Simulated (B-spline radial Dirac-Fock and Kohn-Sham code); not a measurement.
**Core and valence levels of Ra⁵⁰⁺**

System: the Ra⁵⁰⁺ ion in the configuration 1s2 2s2 2p6 3s2 3p6 3d10 4s2 4p6 4d2; nuclear rms radius 5.7211 fm (A = 226).

Input file task.json (cfg lists n, l and occupation; rrms is the nuclear radius in fm):

```json
{"items": [{
  "Z": 88,
  "q": 50,
  "cfg": [[1, 0, 2], [2, 0, 2], [2, 1, 6], [3, 0, 2], [3, 1, 6], [3, 2, 10], [4, 0, 2], [4, 1, 6], [4, 2, 2]],
  "A": 226,
  "rrms": 5.7211,
  "do": ["binding"]
}]}
```

Launch: `python xray_run.py task.json out`

Model: ΔSCF Dirac-Fock with Breit, self-energy and vacuum polarisation, finite nucleus, configuration average. Program: a radial finite-basis atomic code. The model has no electron correlation. Energies are counted from the vacuum level.

All terms are in eV, carry their sign (relaxation lowers the binding energy) and add up to the binding energy; ⟨r⟩ is the mean radius of the orbital in the initial state.

| subshell | −ε (Koopmans) | relaxation | Breit | self-energy | vacuum polarisation | binding energy | ⟨r⟩ (bohr) |
| --- | --- | --- | --- | --- | --- | --- | --- |
| 1s | 107239.9 | -65.08 | -414.07 | -285.72 | 66.97 | 106542.0 | 0.015 |
| 2s | 21976.3 | -26.30 | -51.36 | -45.39 | 10.17 | 21863.4 | 0.060 |
| 2p1/2 | 21229.8 | -31.41 | -83.42 | -3.03 | 0.99 | 21113.0 | 0.049 |
| 2p3/2 | 18147.1 | -26.54 | -46.60 | -4.05 | -0.32 | 18069.6 | 0.059 |
| 3s | 7379.7 | -6.50 | -10.99 | -10.93 | 2.42 | 7353.7 | 0.155 |
| 3p1/2 | 7049.4 | -7.44 | -17.78 | -1.00 | 0.26 | 7023.5 | 0.146 |
| 3p3/2 | 6317.9 | -6.06 | -9.60 | -1.11 | -0.10 | 6301.1 | 0.162 |
| 3d3/2 | 5799.9 | -8.10 | -8.14 | 0.71 | -0.11 | 5784.3 | 0.140 |
| 3d5/2 | 5648.6 | -7.52 | -5.55 | 0.32 | -0.11 | 5635.8 | 0.145 |
| 4s | 3415.8 | -0.93 | -3.52 | -3.51 | 0.78 | 3408.7 | 0.314 |
| 4p1/2 | 3259.7 | -1.06 | -5.56 | -0.31 | 0.09 | 3252.8 | 0.310 |
| 4p3/2 | 3023.2 | -0.85 | -2.97 | -0.36 | -0.03 | 3019.0 | 0.334 |
| 4d | 2777.9 | -0.94 | -1.83 | 0.14 | -0.04 | 2775.2 | 0.328 |

For the deepest level, K (1s), the Breit terms make up -0.389 % of the binding energy, QED -0.205 % and orbital relaxation -0.061 %.

Spin-orbit splittings: 2p 3043.4 eV, 3p 722.4 eV, 3d 148.5 eV, 4p 233.9 eV.

Going to the tabulated ground configuration of the next ion removes an electron from N4,5 (4d), computed at 2775.2 eV. NIST lists 2806 ± 4 eV as the ionisation energy of this species (theoretical), +30.75 eV from the computed value. Where a p, d or f shell is open in either ion the computed value averages over both j values and all terms, while the table refers to the lowest levels; that difference holds spin-orbit splitting (largest in heavy or highly charged ions), term energies where several electrons share open shells, and correlation, and it can reach 10 % or more.
